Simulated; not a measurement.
`CO[SiH](N)O[SiH3]` + `C=[CH][ZnH]` → `C=C[SiH](N)OC` + `[SiH3][O][ZnH]`  (redistribution)

Gas-phase electronic energies from the program, PBE0-D4/def2-TZVP geometries. CCSD(T)/CBS is the MP2 limit (def2-TZVPP, def2-QZVPP) plus CCSD(T) − MP2 in def2-TZVPP, frozen cores. Functionals use def2-TZVPP. Scalar relativity is left out up to krypton. Each species was taken in one conformer, which may not be the lowest.

| level | ΔE (kJ/mol) | difference from CCSD(T)/CBS |
| --- | --- | --- |
| PBE-D4 | 33.9 | -1.0 |
| PBE0-D4 | 36.7 | 1.8 |
| ωB97X-V | 35.7 | 0.8 |
| ωB97M-V | 39.4 | 4.5 |
| B2PLYP | 36.7 | 1.8 |
| PBE0 | 35.6 | 0.7 |
| CCSD(T)/def2-TZVPP | 37.5 | 2.6 |
| HF/def2-QZVPP | 38.8 | 3.9 |
| MP2/def2-QZVPP | 35.4 | 0.5 |
| MP2/CBS(def2) | 34.8 | -0.1 |
| CCSD(T)/CBS | 34.9 | 0 |

Largest T1 diagnostic among the species: 0.016.

Wall-clock times of runs on species here: PBE0-D4/def2-TZVP vibrational analysis (2 runs), 38 to 89 s each. They ran on 2 to 4 threads of Arm Neoverse V1 (where recorded). Some shared hosts; development build.
